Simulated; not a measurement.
Geometry optimisation, RKS B3LYP/def2-mTZVP.

The input (input.yaml):

```yaml
crystal:
  periodic: [false, false, false]
  atoms:
    - { symbol: Ge, position_ang: [-0.773748, 0.112352, 0.376601] }
    - { symbol: H, position_ang: [1.613053, 0.306751, 1.73062] }
    - { symbol: Cl, position_ang: [2.543569, -0.379252, 1.052157] }
    - { symbol: Cl, position_ang: [-1.100069, 1.595847, -1.260633] }
    - { symbol: C, position_ang: [-1.089643, -1.541161, -0.703032] }
    - { symbol: H, position_ang: [-1.310146, -2.389798, -0.049782] }
    - { symbol: H, position_ang: [-1.88798, -1.419349, -1.436419] }
    - { symbol: H, position_ang: [-0.166237, -1.77899, -1.243513] }
basis:
  gaussian: { orbitals: def2-mTZVP }
hamiltonian:
  xc: b3lyp
relax:
  f_tol: 0.03
  max_steps: 50
```

Launched with:

```bash
$ dft run input.yaml --threads 4 --pin off --max-ram 5120MiB --backend cpu --events-out ev --progress --plain --runs-dir out
```

Q: Where does it end, and by what steps?

A: The forces met the threshold. After 32 steps the energy has fallen by 0.140 eV; H2 moved furthest, 1.10 Å.

```csv
step,energy less start (eV),largest force component (eV/Å),accepted
0,0.0000,0.682,yes
2,-0.0369,0.383,yes
4,-0.0682,0.154,yes
6,-0.0617,0.693,no
8,-0.0841,0.088,yes
10,-0.0875,0.183,yes
12,-0.0915,0.079,yes
14,-0.0925,0.035,yes
16,-0.0922,0.533,no
18,-0.0988,0.052,yes
20,-0.0864,0.991,no
22,-0.1098,0.193,yes
24,-0.1077,0.896,no
26,-0.1275,0.147,yes
28,-0.1187,0.679,no
30,-0.1383,0.146,yes
32,-0.1397,0.019,yes
```

```xyz
8
Properties=species:S:1:pos:R:3
Ge -1.244 -0.086 0.617
H 1.826 0.603 0.693
Cl 1.781 -0.405 1.519
Cl -0.337 1.542 -0.697
C -1.058 -1.577 -0.718
H -1.230 -2.546 -0.243
H -1.822 -1.437 -1.491
H -0.087 -1.586 -1.213
```

Whether the end is a true minimum wasn't checked by a vibrational analysis.

Run time: 42 s on 4 threads of Intel(R) Xeon(R) Platinum 8488C (Sapphire Rapids), with other jobs on the host, peak memory 0.28 GiB.
